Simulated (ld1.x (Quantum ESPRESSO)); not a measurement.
## F (Z = 9): PAW pseudisation with revPBE, non-relativistic reference atom.

Input for ld1.x (Quantum ESPRESSO) 7.5:

```
&input
   title='F', zed=9., rel=0, dft='REVPBE', iswitch=3,
   config='[He] 2s2 2p5',
   nld=2, rlderiv=1.35, eminld=-4.0, emaxld=5.0, deld=0.02
 /
 &inputp
   pseudotype=3, lpaw=.true., tm=.true., lloc=-1, rcloc=1.00,
   nlcc=.true., new_core_ps=.true., rcore=0.45,
   which_augfun='BG', rmatch_augfun=0.80,
   file_pseudopw='F.UPF', file_wfcaegen='ae.wfc', file_wfcncgen='nc.wfc', file_beta='beta', file_chi='chi', file_wfcusgen='us.wfc'
 /
4
2S  1  0   2.00   0.00  0.75  0.95  0.0
2S  1  0   0.00   1.10  0.75  0.95  0.0
2P  2  1   5.00   0.00  1.05  1.25  0.0
2P  2  1   0.00   2.75  1.05  1.25  0.0
 &test
   configts(1)='2s2 2p5'
 /
```

Command:

```bash
ld1.x < F.in > F.out
```

Resulting log (shortened: banner, matrices, multipoles, cross overlaps and the repeated all-electron block are left out):

```
Program LD1 v.7.5
     --------------------------- All-electron run ----------------------------

     F

     atomic number is  9.00
     dft =REVPBE   lsd =0 sic =0 latt =0  beta=0.20 tr2=1.0E-14
     Exchange-correlation= REVPBE
                           (   1   4   4   4   0   0   0)
     mesh =1105 r(mesh) =  99.76081 a.u. xmin = -7.00 dx = 0.01250
     1 Ry =  13.60569312 eV

     n l     nl                  e(Ry)          e(Ha)          e(eV)
     1 0     1S 1( 2.00)       -48.7255       -24.3627      -662.9438
     2 0     2S 1( 2.00)        -2.1942        -1.0971       -29.8539
     2 1     2P 1( 5.00)        -0.8125        -0.4062       -11.0541

     final scf error:  3.1E-15 reached in  35 iterations

     Etot =    -199.430323 Ry,     -99.715161 Ha,   -2713.387772 eV

     Ekin =     198.917571 Ry,      99.458785 Ha,    2706.411427 eV
     Encl =    -477.085840 Ry,    -238.542920 Ha,   -6491.083530 eV
     Eh   =      99.279312 Ry,      49.639656 Ha,    1350.763847 eV
     Exc  =     -20.541366 Ry,     -10.270683 Ha,    -279.479516 eV

     normalization and overlap integrals

     s(1S/1S) =  1.000000  <r> =   0.1764  <r2> =    0.0420  r(max) =   0.1139
     s(2S/2S) =  1.000000  <r> =   1.0037  <r2> =    1.2280  r(max) =   0.7617
     s(2P/2P) =  1.000000  <r> =   1.1050  <r2> =    1.6383  r(max) =   0.7066

     ------------------------ End of All-electron run ------------------------

     --------------------- Generating PAW atomic setup --------------------

      Generating local potential from pseudized AE potential:
      Matching radius rcloc =   1.0000

      Local pseudo, rcloc= 1.003 Estimated cut-off energy=    24.52 Ry

      Computing core charge for nlcc:

       r > 0.45 : true rho core
      Core charge pseudized with two Bessel functions
      Integrated core pseudo-charge :   0.64
      Wfc-us  2S rcutus= 0.954  Estimated cut-off energy=    51.16 Ry
      Wfc-us  2S rcutus= 0.954  Estimated cut-off energy=    60.81 Ry
      Wfc-us  2P rcutus= 1.256  Estimated cut-off energy=    49.70 Ry
      Wfc-us  2P rcutus= 1.256  Estimated cut-off energy=    91.03 Ry

     Required augmentation: BG   radius:    0.800000
     Message from routine us2paw:
     WARNING: using Bloechl style augmentation functions is not a good idea, as analytical overlap are not implemented in pwscf: use BESSEL or GAUSS instead.
     Message from routine us2paw:
     WARNING: using Bloechl style augmentation functions is not a good idea, as analytical overlap are not implemented in pwscf: use BESSEL or GAUSS instead.
     Message from routine us2paw:
     WARNING: using Bloechl style augmentation functions is not a good idea, as analytical overlap are not implemented in pwscf: use BESSEL or GAUSS instead.
     Message from routine us2paw:
     WARNING: using Bloechl style augmentation functions is not a good idea, as analytical overlap are not implemented in pwscf: use BESSEL or GAUSS instead.
     [... 1 repeated lines left out ...]
     WARNING: using Bloechl style augmentation functions is not a good idea, as analytical overlap are not implemented in pwscf: use BESSEL or GAUSS instead.
     [... 1 repeated lines left out ...]
     WARNING: using Bloechl style augmentation functions is not a good idea, as analytical overlap are not implemented in pwscf: use BESSEL or GAUSS instead.
     [... 1 repeated lines left out ...]
     WARNING: using Bloechl style augmentation functions is not a good idea, as analytical overlap are not implemented in pwscf: use BESSEL or GAUSS instead.
     [... 1 repeated lines left out ...]
     WARNING: using Bloechl style augmentation functions is not a good idea, as analytical overlap are not implemented in pwscf: use BESSEL or GAUSS instead.
     [... 1 repeated lines left out ...]
     WARNING: using Bloechl style augmentation functions is not a good idea, as analytical overlap are not implemented in pwscf: use BESSEL or GAUSS instead.
     [... 1 repeated lines left out ...]
     WARNING: using Bloechl style augmentation functions is not a good idea, as analytical overlap are not implemented in pwscf: use BESSEL or GAUSS instead.
     [... 1 repeated lines left out ...]
     WARNING: using Bloechl style augmentation functions is not a good idea, as analytical overlap are not implemented in pwscf: use BESSEL or GAUSS instead.
     [... 1 repeated lines left out ...]
     WARNING: using Bloechl style augmentation functions is not a good idea, as analytical overlap are not implemented in pwscf: use BESSEL or GAUSS instead.
     [... 1 repeated lines left out ...]
     WARNING: using Bloechl style augmentation functions is not a good idea, as analytical overlap are not implemented in pwscf: use BESSEL or GAUSS instead.
     [... 1 repeated lines left out ...]
     WARNING: using Bloechl style augmentation functions is not a good idea, as analytical overlap are not implemented in pwscf: use BESSEL or GAUSS instead.
     [... 1 repeated lines left out ...]
     WARNING: using Bloechl style augmentation functions is not a good idea, as analytical overlap are not implemented in pwscf: use BESSEL or GAUSS instead.
     [... 1 repeated lines left out ...]
     WARNING: using Bloechl style augmentation functions is not a good idea, as analytical overlap are not implemented in pwscf: use BESSEL or GAUSS instead.
     [... 1 repeated lines left out ...]
     WARNING: using Bloechl style augmentation functions is not a good idea, as analytical overlap are not implemented in pwscf: use BESSEL or GAUSS instead.
     [... 1 repeated lines left out ...]
     WARNING: using Bloechl style augmentation functions is not a good idea, as analytical overlap are not implemented in pwscf: use BESSEL or GAUSS instead.
     [... 1 repeated lines left out ...]
     WARNING: using Bloechl style augmentation functions is not a good idea, as analytical overlap are not implemented in pwscf: use BESSEL or GAUSS instead.
     [... 1 repeated lines left out ...]
     WARNING: using Bloechl style augmentation functions is not a good idea, as analytical overlap are not implemented in pwscf: use BESSEL or GAUSS instead.
     [... 1 repeated lines left out ...]
     WARNING: using Bloechl style augmentation functions is not a good idea, as analytical overlap are not implemented in pwscf: use BESSEL or GAUSS instead.
     [... 1 repeated lines left out ...]
     WARNING: using Bloechl style augmentation functions is not a good idea, as analytical overlap are not implemented in pwscf: use BESSEL or GAUSS instead.
     Gaussians generated with zeta:    44.097900

     Estimated PAW energy =  -59.165472 Ryd

     ------------------- End of pseudopotential generation -------------------

     Computing logarithmic derivative in   1.34520
     Computing logarithmic derivative in   1.34520
     Computing the partial wave expansion
     R is outside the sphere for l=    0 j= 0.00
     R is outside the sphere for l=    0 j= 0.00
     R is outside the sphere for l=    1 j= 0.00
     R is outside the sphere for l=    1 j= 0.00

     ---------------------- Testing the pseudopotential ----------------------

     F

     atomic number is  9.00   valence charge is  7.00
     dft = SLA  PW   REVX PBC   lsd =0 sic =0 latt =0  beta=0.20 tr2=1.0E-14
     mesh =1105 r(mesh) =  99.76081 xmin = -7.00 dx = 0.01250

     n l     nl             e AE (Ry)        e PS (Ry)    De AE-PS (Ry)
     1 0     2S   1( 2.00)       -2.19422       -2.19422       -0.00000
     2 1     2P   1( 5.00)       -0.81246       -0.81246       -0.00000

     eps = 7.4E-17  iter =  3

     Etot =    -199.430323 Ry,     -99.715161 Ha,   -2713.387772 eV
     Etotps =   -59.165472 Ry,     -29.582736 Ha,    -804.987257 eV

     Ekin =      50.255766 Ry,      25.127883 Ha,     683.764534 eV
     Encl =    -131.325141 Ry,     -65.662570 Ha,   -1786.769564 eV
     Ehrt =      42.445268 Ry,      21.222634 Ha,     577.497289 eV
     Ecxc =     -20.541366 Ry,     -10.270683 Ha,    -279.479516 eV
     (Ecc =      -1.605845 Ry,      -0.802922 Ha,     -21.848634 eV)

     ---------------------- End of pseudopotential test ----------------------
```

Generation and configuration tests took about 1.2 s on one core of a shared server CPU.
